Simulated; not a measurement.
Species: the rhenium ion Re1.5+. Configuration: [Xe] 4f14 6s(up 0.5, down 0.5) 5d(up 3.5, down 1) (fractional occupations, a model configuration).

All-electron calculation, scalar-relativistic Kohn-Sham, r2SCAN, spin-polarised, spherical densities, finite nucleus; meta-GGA in the generalised Kohn-Sham scheme; Fermi nuclear charge, rms radius 5.3698 fm. Program: a radial shooting solver on a logarithmic mesh with Libxc functionals.

Energy parts (hartree):
total: -16690.6621
kinetic: 18438.7067
electron-nucleus: -41275.3940
Hartree: 6476.5872
exchange-correlation: -330.5620

Orbitals (lengths in bohr, moments of r in powers of bohr):
orbital	occ.	eigenvalue (hartree)	<1/r>	<r^4>
1s up	1	-2636.566	88.72	5.465e-07
1s down	1	-2636.566	88.72	5.465e-07
2s up	1	-458.5254	20.78	0.00008173
2s down	1	-458.5180	20.78	0.00008173
2p up	3	-400.1500	18.75	0.00006463
2p down	3	-400.1444	18.75	0.00006463
3s up	1	-106.9143	7.707	0.002983
3s down	1	-106.9139	7.707	0.002983
3p up	3	-89.62049	7.094	0.003228
3p down	3	-89.61947	7.094	0.003228
3d up	5	-69.97273	6.689	0.002499
3d down	5	-69.96870	6.688	0.002499
4s up	1	-22.92530	3.270	0.06949
4s down	1	-22.91977	3.269	0.06951
4p up	3	-17.22752	2.970	0.09255
4p down	3	-17.22277	2.970	0.09254
4d up	5	-10.04010	2.646	0.1349
4d down	5	-10.03435	2.646	0.1346
4f up	7	-2.07891	2.161	0.4075
4f down	7	-2.06784	2.167	0.3924
5s up	1	-3.72473	1.284	2.183
5s down	1	-3.67545	1.294	2.119
5p up	3	-2.30356	1.085	4.201
5p down	3	-2.23603	1.096	4.069
5d up	3.5	-0.70192	0.7357	23.76
5d down	1	-0.62043	0.7286	27.54
6s up	0.5	-0.63532	0.4719	99.69
6s down	0.5	-0.58768	0.4474	118.2

The highest occupied level is 6s down at -15.992 eV. Spin moment in Bohr magnetons: 2.5. The spin density at the nucleus is -5.60 e/bohr^3 (1s 0.07, 2s -1.68, 3s 0.50, 4s 2.56, 5s -16.75, 6s 9.70). The electron density at the nucleus is 1.648e+06 e/bohr^3 (large components only). The density falls to 0.001 e/bohr^3 at r = 4.08 bohr. Summed over all electrons, <r^2> = 48.90 bohr^2, which gives a Langevin (diamagnetic) susceptibility term of -38.7 x 10^-6 cm^3/mol.

The calculation behind this took 0.32 s of wall time on one thread (processor not recorded).
